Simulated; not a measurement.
Reactions of Cl3GeH4NSi, SMILES `[Cl][GeH2][NH][SiH](Cl)Cl`.

Computed with an electronic-structure code on PBE0-D4/def2-TZVP structures; ΔE is electronic, products minus reactants. CBS: MP2 limit from def2 TZ/QZ plus the TZ coupled-cluster correction, frozen cores. This one scheme is used for every species, atoms too. DFT in def2-TZVPP. No spin–orbit coupling; open shells (•) take unrestricted orbitals. Spin–orbit coupling would lower the free atoms: a little for Cl. For Ge, Se outer-core shells are correlated without core-valence functions, so the limit isn't a true one: a few kJ/mol of doubt a bond, and 10 to 20 or more in all where bonds break to atoms. Scalar relativity is left out up to krypton. Each species was taken in one conformer, which may not be the lowest.

```
                                                                                reaction  CCSD(T)/CBS(def2) (eV)
                              `[Cl][GeH2][NH][SiH](Cl)Cl` → `[Cl][GeH]` + `N[SiH](Cl)Cl`                    1.42
                            `[Cl][GeH2][NH][SiH](Cl)Cl` → `Cl[Si]Cl` + `[NH2][GeH2][Cl]`                    2.30
                        `[Cl][GeH2][NH][SiH](Cl)Cl` + H₂ → `[Cl][GeH3]` + `N[SiH](Cl)Cl`                    0.07
    `[Cl][GeH2][NH][SiH](Cl)Cl` + `[SiH3]CS` → `S[CH2][GeH2][Cl]` + `[SiH3]N[SiH](Cl)Cl`                       ?
                 `[Cl][GeH2][NH][SiH](Cl)Cl` + H₂Se → `[Cl][GeH2][SeH]` + `N[SiH](Cl)Cl`                   -0.31
                    `[Cl][GeH2][NH][SiH](Cl)Cl` + H–F → `F[SiH](Cl)[NH][GeH2][Cl]` + HCl                   -0.49
                            `[Cl][GeH2][NH][SiH](Cl)Cl` → Cl• + `Cl[SiH][NH][GeH2][Cl]`•                       ?
                        `[Cl][GeH2][NH][SiH](Cl)Cl` → `[Cl][GeH2]`• + `[NH][SiH](Cl)Cl`•                       ?
       `[Cl][GeH2][NH][SiH](Cl)Cl` + `F[SiH2]F` → `[Cl][GeH3]` + `F[SiH](F)N[SiH](Cl)Cl`                   -0.58
`[Cl][GeH2][NH][SiH](Cl)Cl` + `C=C[SiH2]S` → `C=C[SiH2]S[SiH](Cl)Cl` + `[NH2][GeH2][Cl]`                    0.03
```

Q: Fill in the missing values. (Best estimate.)

A: The calculation gave: `[Cl][GeH2][NH][SiH](Cl)Cl` + `[SiH3]CS` → `S[CH2][GeH2][Cl]` + `[SiH3]N[SiH](Cl)Cl`: -0.31 eV; `[Cl][GeH2][NH][SiH](Cl)Cl` → Cl• + `Cl[SiH][NH][GeH2][Cl]`•: +5.04 eV; `[Cl][GeH2][NH][SiH](Cl)Cl` → `[Cl][GeH2]`• + `[NH][SiH](Cl)Cl`•: +4.49 eV.

Largest T1 diagnostic: 0.013, for `Cl[Si]Cl`.

Wall-clock times of runs on species here (2 to 13 atoms): PBE0-D4/def2-TZVPP single point (22 runs), 0.05 to 18 s each on 2 to 4 threads, plus one NVIDIA H100 GPU for 4 of the runs; CCSD(T)/def2-TZVPP single point (22 runs), 0.1 s to 3 min each on 2 to 4 threads, plus one NVIDIA H100 GPU for 7 of the runs; PBE0-D4/def2-TZVP relaxation (22 runs), 0.15 to 83 s each on 2 to 4 threads, plus one NVIDIA H100 GPU for 5 of the runs; PBE0-D4/def2-TZVP vibrational analysis (17 runs), 0.15 s to 3.6 min each on 2 to 4 threads. They ran on various AMD EPYC, Arm Neoverse and Intel Xeon processors (where recorded). Some hosts and some GPUs were shared, so the times are rough. The program was a development build.
